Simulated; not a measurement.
A set of 12 reactions (isomerisation), with CCSD(T)/CBS values in kJ/mol:

```tsv
reaction	ΔE
`C=C1[SiH2]C1O` → `C[SiH]1C=CO1`	-323.6
`NC/C=C\F` → `C=C(N)CF`	-30.2
`CB(C)[SiH2]F` → `B[Si](C)(C)F`	7.4
`CN(C)C=O` → `C=C(O)NC`	57.2
`NC(S)C=O` → `N=C(S)CO`	-2.4
`C[C@@H]1N[Si@@H]1F` → `FC1NC[SiH2]1`	219.7
`FC1=CC(F)(F)C1` → `FC1=C(F)C(F)C1`	47.8
`OC1=CC1` → `CC=C=O`	-175.5
`NC(S)[SiH2]Cl` → `CN[SiH](S)Cl`	-184.3
`NC(S)CC=O` → `CC(O)C(N)=S`	-69.1
`O[SiH]([SiH3])S` → `O[SiH2][SiH2]S`	12.1
`F[SiH2]C1C[SiH2]1` → `FC1C[SiH2][SiH2]1`	183.2
```

Gas-phase electronic energies from the program, PBE0-D4/def2-TZVP geometries. CBS: MP2 limit from def2 TZ/QZ plus the TZ coupled-cluster correction, frozen cores. Functionals use def2-TZVPP. B3LYP here is the variant with VWN-RPA as its local correlation; programs differ in this. One conformer a species, not always the lowest. Close contacts that the SMILES don't draw, and that count in the energies: Si···N 2.29 Å in `FC1NC[SiH2]1`.

(1) Give the mean, mean absolute and largest difference (level minus CCSD(T)/CBS, kJ/mol) for: PBE-D4, r2SCAN-D4, PBE0-D4, B3LYP-D4, ωB97M-V, r2SCAN, B3LYP, HF/def2-TZVPP, MP2/def2-TZVPP, SCS-MP2/def2-TZVPP, CCSD/def2-TZVPP, MP2/def2-QZVPP, HF/CBS(def2), MP2/CBS(def2). (An estimate is asked.)

The largest T1 diagnostic in the set is 0.023, for `C=C1[SiH2]C1O` (customary mark 0.02).

CCSD(T)/CBS is a level of theory with its own doubt, and the functionals carry their triple-zeta basis error, so these figures describe this set and don't rank the functionals.

## Answers

(1) The program gave:
```tsv
level	mean	mean absolute	largest
PBE-D4	-0.1	13.5	50.1
r2SCAN-D4	-1.7	6.8	18.6
PBE0-D4	-2.3	7.4	-21.7
B3LYP-D4	-1.4	7.7	24.8
ωB97M-V	-2.5	3.7	-14.2
r2SCAN	-1.7	6.7	17.9
B3LYP	-1.1	7.0	20.2
HF/def2-TZVPP	-6.0	12.6	-67.1
MP2/def2-TZVPP	0.8	4.5	14.6
SCS-MP2/def2-TZVPP	0.6	5.1	-14.5
CCSD/def2-TZVPP	-0.9	3.7	-15.9
MP2/def2-QZVPP	0.8	5.2	18.3
HF/CBS(def2)	-5.5	13.0	-69.0
MP2/CBS(def2)	0.5	5.6	18.7
```

Wall times of runs on species here (8 to 13 atoms): PBE-D4/def2-TZVPP single point (24 runs), 1.7 to 3.8 s each on 2 to 4 threads, plus one NVIDIA H100 GPU for 2 of the runs; PBE0-D4/def2-TZVP vibrational analysis (12 runs), 58 s to 3.7 min each on 2 to 4 threads. They ran on various AMD EPYC, Arm Neoverse and Intel Xeon processors (where recorded). Some hosts and some GPUs were shared, so the times are rough. The program was a development build.
